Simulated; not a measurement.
A set of 12 reactions (hydrolysis), with CCSD(T)/CBS values in kJ/mol:

| reaction | ΔE |
| --- | --- |
| `[CH3][Cd][Cl]` + H₂O → `[CH3][Cd][OH]` + HCl | 121.9 |
| `[CH3][Al]([AlH2])[SiH3]` + H₂O → `[CH3][Al]([OH])[AlH2]` + SiH₄ | -133.4 |
| `COBBr` + H₂O → `COBO` + HBr | -45.6 |
| `N#[C][Ga]([F])[F]` + H₂O → `[OH][Ga]([F])[F]` + `C#N` | -22.3 |
| `N[SiH2]B(O)Cl` + H₂O → `OB(O)Cl` + `N[SiH3]` | -140.8 |
| `C/C(Cl)=C/CO` + H₂O → `C/C(Cl)=C\O` + CH₃OH | 59.5 |
| `F[SiH]1[CH2][AlH]1` + H₂O → `O[SiH]1[CH2][AlH]1` + H–F | 45.6 |
| `FC(F)(F)C[O][Ti]([F])([F])[F]` + H₂O → `[OH][Ti]([F])([F])[F]` + `OCC(F)(F)F` | 10.0 |
| `C[Si@H]1S[C@H]1F` + H₂O → `O[Si@H]1S[C@H]1F` + CH₄ | -97.6 |
| `C[CH2][GaH][SeH]` + H₂O → `[OH][GaH][SeH]` + `CC` | -68.9 |
| `C[CH2][Sn][NH2]` + H₂O → `[NH2][Sn][OH]` + `CC` | -98.0 |
| `OB[SiH2][SiH2]F` + H₂O → `O[SiH2][SiH2]F` + `BO` | -85.2 |

Program: an electronic-structure code. Geometries: PBE0-D4/def2-TZVP. ΔE: electronic, gas phase. CBS: MP2 limit from def2 TZ/QZ plus the TZ coupled-cluster correction, frozen cores. This one scheme is used for every species. Double bonds are as drawn, so ΔE can hold a change between cis and trans. DFT in def2-TZVPP. B3LYP here is the variant with VWN-RPA as its local correlation; programs differ in this. Elements past krypton have def2 core potentials. For Br, Cd, Ga, Se, Sn, Ti outer-core shells are correlated without core-valence functions, which leaves a few kJ/mol of doubt a bond. Scalar relativity is left out up to krypton. Each species was taken in one conformer, which may not be the lowest.

Question: Give the mean, mean absolute and largest difference (level minus CCSD(T)/CBS, kJ/mol) for: PBE0-D4, B2PLYP, PBE, r2SCAN, B3LYP, HF/def2-TZVPP, MP2/def2-TZVPP, SCS-MP2/def2-TZVPP, CCSD/def2-TZVPP, CCSD(T)/def2-TZVPP, HF/def2-QZVPP, MP2/def2-QZVPP, HF/CBS(def2), CCSD/CBS(def2). (An estimate is asked.)

Answer: The calculation gave: 
```csv
level,mean,mean absolute,largest
PBE0-D4,1.3,5.2,15.5
B2PLYP,-8.8,9.1,-16.1
PBE,-1.9,8.3,-17.6
r2SCAN,-6.2,6.8,-13.4
B3LYP,-10.3,10.9,-18.6
HF/def2-TZVPP,-14.2,19.3,-37.9
MP2/def2-TZVPP,-3.6,4.5,-11.3
SCS-MP2/def2-TZVPP,-7.0,7.0,-15.1
CCSD/def2-TZVPP,-4.2,4.3,-9.5
CCSD(T)/def2-TZVPP,-2.7,3.2,-6.7
HF/def2-QZVPP,-14.6,19.7,-39.5
MP2/def2-QZVPP,-2.2,3.7,-10.7
HF/CBS(def2),-14.7,19.7,-39.7
CCSD/CBS(def2),-1.5,2.3,-5.4
```

The largest T1 diagnostic in the set is 0.023, for `[OH][Ti]([F])([F])[F]` (customary mark 0.02).

CCSD(T)/CBS is a level of theory with its own doubt, and the functionals carry their triple-zeta basis error, so these figures describe this set and don't rank the functionals.

Wall times of runs on species here (2 to 13 atoms): PBE0-D4/def2-TZVPP single point (36 runs), 0.15 to 10 s each on 2 to 4 threads, plus one NVIDIA H100 GPU for 2 of the runs; PBE0-D4/def2-TZVP relaxation (36 runs), 0.65 s to 3.6 min each on 2 to 4 threads, plus one NVIDIA H100 GPU for 3 of the runs; MP2/def2-QZVPP single point (23 runs), 3.8 to 43 s each on 2 to 4 threads, plus one NVIDIA H100 GPU for 2 of the runs; CCSD(T)/def2-TZVPP single point (36 runs), 0.25 s to 4.4 min each on 2 to 4 threads, plus one NVIDIA H100 GPU for 4 of the runs. They ran on various AMD EPYC, Arm Neoverse and Intel Xeon processors (where recorded). Some hosts and some GPUs were shared with other jobs. The program was a development build.
